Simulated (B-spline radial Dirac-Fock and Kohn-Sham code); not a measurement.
Electron momentum distribution of Bk³⁸⁺: Compton profiles

System: Bk³⁸⁺, 1s2 2s2 2p6 3s2 3p6 3d10 4s2 4p6 4d10 4f13.

These are calculated numbers from a radial atomic solver; the model is the impulse approximation on Dirac-Fock densities. pz is in atomic units of momentum; subshell profiles are per electron, for a selection of subshells; open shells are spread over both j values by their weights.

```tsv
pz	J total	J 2s1/2	J 4s1/2	J 4p1/2	J 4f7/2
0	2.361	0.0246	0.103	0.0645	0.0408
0.6	2.356	0.0246	0.101	0.0645	0.0408
0.8	2.352	0.0245	0.0991	0.0645	0.0408
1	2.347	0.0245	0.0970	0.0645	0.0408
1.2	2.341	0.0245	0.0946	0.0644	0.0408
1.4	2.334	0.0245	0.0918	0.0643	0.0408
1.6	2.325	0.0244	0.0886	0.0642	0.0408
1.8	2.315	0.0244	0.0852	0.0640	0.0408
2	2.304	0.0243	0.0816	0.0637	0.0408
2.5	2.271	0.0242	0.0717	0.0627	0.0408
3	2.229	0.0240	0.0614	0.0610	0.0407
4	2.119	0.0236	0.0419	0.0553	0.0406
5	1.975	0.0231	0.0268	0.0469	0.0401
7	1.615	0.0217	0.0131	0.0272	0.0367
10	1.084	0.0191	0.0114	0.00856	0.0260
15	0.5663	0.0141	0.00510	0.00482	0.00950
20	0.3293	0.00935	0.00141	0.00329	0.00285
30	0.1353	0.00325	0.000990	0.000479	0.000259
40	0.06605	0.00108	0.000355	0.000275	2.97e-05
60	0.02204	0.000578	3.90e-05	0.000174	< 1e-6
100	0.005416	0.000371	2.67e-05	2.88e-05	< 1e-6
```

J(0) = 2.361. The 4d5/2 subshell gives the largest part, 14 %.

Mean momentum ⟨p⟩ by subshell (a.u.): 1s1/2 124, 2s1/2 43.9, 2p1/2 56.7, 2p3/2 44.0, 3s1/2 21.6, 3p1/2 25.7, 3p3/2 21.9, 3d3/2 26.3, 3d5/2 25.2, 4s1/2 11.8, 4p1/2 13.3, 4p3/2 11.9, 4d3/2 13.4, 4d5/2 13.0, 4f5/2 14.4, 4f7/2 14.2.
